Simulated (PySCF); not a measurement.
# How methods differ on the ionisation energy of Db(87+)

Db(87+) [Ar] → Db(88+) [Ne] 3s2 3p5 [3p1/2^2 3p3/2^3, M_J = 3/2], as a difference of total energies. Calculation: PySCF 2.14, in an even-tempered Gaussian basis (17 s from 39 bohr⁻², ratio 2.4; 15 p from 51 bohr⁻², ratio 2.4; 4 d from 180 bohr⁻², ratio 2.6; 4 f from 260 bohr⁻², ratio 2.6); the two-component X2C-1e Hamiltonian. Correlated levels: 1s2 frozen; the 50 highest virtual spinors dropped. "Screened" scales the spin-orbit matrix elements by Boettger's factors to mimic the two-electron term; Breit and QED terms are absent.

```tsv
method	ionisation energy (eV)
GHF (spin-free)	13824.1
GMP2 (spin-free)	13825.4
GHF (screened spin-orbit)	13315.9
GMP2 (screened spin-orbit)	13317.1
```

Breit and QED terms and the two-electron picture change are absent.

The spin-free rows lack the spin-orbit shift.

For comparison: 13300 ± 250 eV (theoretical estimate listed by NIST; NIST Atomic Spectra Database, ionization energies).
